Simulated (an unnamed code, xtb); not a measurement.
One start, two levels: Al3Si, start arrangement: rhombus, atoms in the order Al-Al-Al-Si.

```xyz
4

Al    -1.1520     0.2090     0.3178
Al    -0.1114     1.5529    -1.4254
Al     1.1520    -0.2090    -0.3178
Si     0.1114    -1.5529     1.4254
```
Charge 0, spin multiplicity 2.

With GFN2-xTB in xtb the first stationary point (first-order saddle, 119i cm⁻¹; C2v, probably held by the symmetry of the start) lies 39.78 kJ/mol below the start; after following the imaginary mode down by a further 0.08 kJ/mol, the network of the start is kept, and the end is slightly puckered, 5 bonds (1 Al with 2 neighbours, 2 Al with 3 neighbours, 1 Si with 2 neighbours); it is planar and C2v only within a loose tolerance.

Task: What does PBE-D3(BJ)/def2-TZVP, unrestricted (unnamed code) give from the same start?

Result: A different structure: the first stationary point (minimum) lies 75.7 kJ/mol below the start; the atoms rearrange to a network that is planar, 4 bonds (3 Al with 2 neighbours, 1 Si with 2 neighbours); point group C2v.
Distances (Å): Al1–Al2 2.568, Al1–Si4 2.375, Al2–Al3 2.568, Al3–Si4 2.375; angles (°): Al2–Al1–Si4 98.4, Al1–Al2–Al3 77.7, Al2–Al3–Si4 98.4, Al1–Si4–Al3 85.5. The multiplicity was held at 2; other spin states were not compared, and one may lie lower.
GFN2-xTB: This xTB method has no spin polarisation; the multiplicity only sets the occupations.
PBE-D3(BJ): Another start of this set ends 2.44 kJ/mol lower at this level (planar, 5 bonds (2 Al with 2 neighbours, 1 Al with 3 neighbours, 1 Si with 3 neighbours); C2v).
PBE-D3(BJ): <S²> = 0.77. Bonds are judged by distance (1.2 times the sum of covalent radii, 1.32 for bridging hydrogen, 1.5 where pieces are held stiffly; atoms across a flat four-ring of two O, N, S or halogen bridges, and doubly bridged s-block atoms, are not joined).
